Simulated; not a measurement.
Lr I, 103 electrons, occupied as [Rn] 5f13.5 6d0.5 7s1.5 7p1.5 (fractional occupations, a model configuration). All-electron calculation, Dirac Kohn-Sham, PBE, spin-unpolarised, spherical densities, point nucleus; open shells fill j = l - 1/2 first. Program: a radial shooting solver on a logarithmic mesh with Libxc functionals.

Normalised radial functions P(r) = r R(r) (large component), r in bohr:

```
   r/bohr * 6p3/2, o 7s1/2, + 7p3/2 (the largest magnitude, 0.931, reaches the edge; | marks zero, & curves that meet)
0.0004885                             &o
0.0006835                             &o
0.0009489                             &o
 0.001328                             &o
 0.001858                             &o
   0.0026                             &o
 0.003609                             +&
 0.005051                             +&
 0.007068                             +&
 0.009811                             |&*
  0.01373                             o+ *
  0.01921                            o|+   *
  0.02688                           o |+   *
  0.03732                           o |+  *
  0.05222                             &*
  0.07308                        *   +| o
   0.1014                      *    + |  o
    0.142                           *o+
   0.1986                         o   | +     *
    0.278                            o| +     *
   0.3859                       *   + |    o
     0.54               *          +  |  o
   0.7556                       o     +*
    1.049                     o       |    +               *
    1.468                             | o  +                     *
    2.054                           + |             o   *
    2.874                    +        |      *          o
     3.99               +             | *           o
    5.583                 +           *     o
    7.813                     +       * o
    10.85                          +  &
    15.18                            +&
```

6p3/2: eigenvalue -29.622 eV, 4 radial nodes at r = 0.0541, 0.151, 0.340, 0.749 bohr, <r> = 1.57 bohr, 90 % of the charge inside 2.28 bohr. 7s1/2: eigenvalue -6.743 eV, 6 radial nodes at r = 0.0123, 0.0523, 0.135, 0.293, 0.609, 1.39 bohr, <r> = 3.27 bohr, 90 % of the charge inside 4.79 bohr. 7p3/2 (empty): eigenvalue -1.606 eV, 5 radial nodes at r = 0.0541, 0.151, 0.338, 0.735, 1.92 bohr, <r> = 5.38 bohr, 90 % of the charge inside 8.14 bohr.

The run behind this took 0.28 s on one thread (processor not recorded).
